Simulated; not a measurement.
A set of 12 reactions (ligand exchange), with CCSD(T)/CBS values in kJ/mol:

```json
{"reaction": "`O[SiH](O)C[SiH2]Cl` + `N[Si](F)(F)Cl` → `F[Si](F)(Cl)N[SiH2]Cl` + `C[SiH](O)O`", "ΔE": "-45.6"}
{"reaction": "`COB(N)O[SiH3]` + HBr → `[SiH3]Br` + `COB(N)O`", "ΔE": "-2.9"}
{"reaction": "`N#C[SiH2]CF` + HCl → `N#C[SiH2]Cl` + `CF`", "ΔE": "-109.0"}
{"reaction": "`C[CH2][Cd][F]` + NH₃ → `C[CH2][Cd][NH2]` + H–F", "ΔE": "64.2"}
{"reaction": "`COB(O)F` + CH₃OH → `COB(F)OC` + H₂O", "ΔE": "-5.5"}
{"reaction": "`BrB1CC1` + H–F → `FB1CC1` + HBr", "ΔE": "-35.3"}
{"reaction": "`N#C[SiH](F)F` + `C=C[SiH2]O` → `C=C[SiH2]O[SiH](F)F` + `C#N`", "ΔE": "-116.3"}
{"reaction": "`O[SiH2][SiH3]` + `O=C(O)O` → `O=C(O)O[SiH2][SiH3]` + H₂O", "ΔE": "-6.3"}
{"reaction": "`[SiH3][O][In]([Cl])[Cl]` + `N[SiH2][SeH]` → `[SiH3]N[SiH2][SeH]` + `[OH][In]([Cl])[Cl]`", "ΔE": "45.4"}
{"reaction": "`SCO[SiH2]S` + H₂S → `S[SiH2]S` + `OCS`", "ΔE": "49.7"}
{"reaction": "`[CH3][Sn][CH3]` + H₂S → `[CH3][Sn][SH]` + CH₄", "ΔE": "-142.1"}
{"reaction": "`CO[SiH2]CC[Si](F)(F)F` + CH₃NH₂ → `CN[SiH2]OC` + `CC[Si](F)(F)F`", "ΔE": "-74.1"}
```

Gas-phase electronic energies from the program, PBE0-D4/def2-TZVP geometries. CCSD(T)/CBS adds triple-zeta CCSD(T) − MP2 to the extrapolated MP2 energy (def2 sets, frozen cores). This one scheme is used for every species. Functionals use def2-TZVPP. B3LYP here is the variant with VWN-RPA as its local correlation; programs differ in this. def2 core potentials past Kr. For Br, Cd, In, Se, Sn outer-core shells are correlated without core-valence functions, which leaves a few kJ/mol of doubt a bond. Scalar relativity is left out up to krypton. One conformer a species, not always the lowest.

Question: Give the mean, mean absolute and largest difference (level minus CCSD(T)/CBS, kJ/mol) for: r2SCAN-D4, PBE0-D4, B3LYP-D4, ωB97X-V, ωB97M-V, PBE, PBE0, B3LYP, CCSD/def2-TZVPP, CCSD(T)/def2-TZVPP, MP2/def2-QZVPP, SCS-MP2/def2-QZVPP, HF/CBS(def2), MP2/CBS(def2). (Best estimate.)

Answer: Computed: 
```
             level  mean  mean absolute  largest
         r2SCAN-D4   0.4            4.6     11.7
           PBE0-D4   0.3            5.5     -8.3
          B3LYP-D4   0.5            5.0    -13.3
           ωB97X-V   1.3            3.6    -12.2
           ωB97M-V   0.7            3.3    -12.9
               PBE   1.1            9.2     18.6
              PBE0   0.3            6.7    -12.9
             B3LYP   0.6            7.1    -19.1
   CCSD/def2-TZVPP   1.1            3.3     -7.4
CCSD(T)/def2-TZVPP   1.0            2.8      5.4
    MP2/def2-QZVPP  -1.0            2.6     -8.6
SCS-MP2/def2-QZVPP  -0.2            2.5     -5.6
      HF/CBS(def2)  -0.2           12.7    -25.7
     MP2/CBS(def2)  -1.5            3.2      8.8
```

The largest T1 diagnostic in the set is 0.015, for `[CH3][Sn][SH]` (customary mark 0.02).

CCSD(T)/CBS is a level of theory with its own doubt, and the functionals carry their triple-zeta basis error, so these figures describe this set and don't rank the functionals.

Wall times of runs on species here (2 to 18 atoms): PBE0-D4/def2-TZVPP single point (44 runs), 0.15 to 16 s each on 2 to 4 threads, plus one NVIDIA H100 GPU for 7 of the runs; r2SCAN-D4/def2-TZVPP single point (44 runs), 0.45 to 15 s each on 2 to 4 threads, plus one NVIDIA H100 GPU for 7 of the runs; wB97X-V/def2-TZVPP single point (44 runs), 0.4 to 51 s each on 2 to 4 threads, plus one NVIDIA H100 GPU for 7 of the runs; CCSD(T)/def2-QZVPP single point (14 runs), 0.75 s to 2.7 min each on 2 to 4 threads, plus one NVIDIA H100 GPU for 3 of the runs; PBE0-D4/def2-TZVP relaxation (44 runs), 0.6 s to 2.9 min each on 2 to 4 threads, plus one NVIDIA H100 GPU for 7 of the runs; PBE0-D4/def2-TZVP vibrational analysis (35 runs), 0.8 s to 4 min each on 2 to 4 threads, plus one NVIDIA H100 GPU for one of the runs. They ran on various AMD EPYC, Arm Neoverse and Intel Xeon processors (where recorded). Some hosts and some GPUs were shared, and the program was a development build.
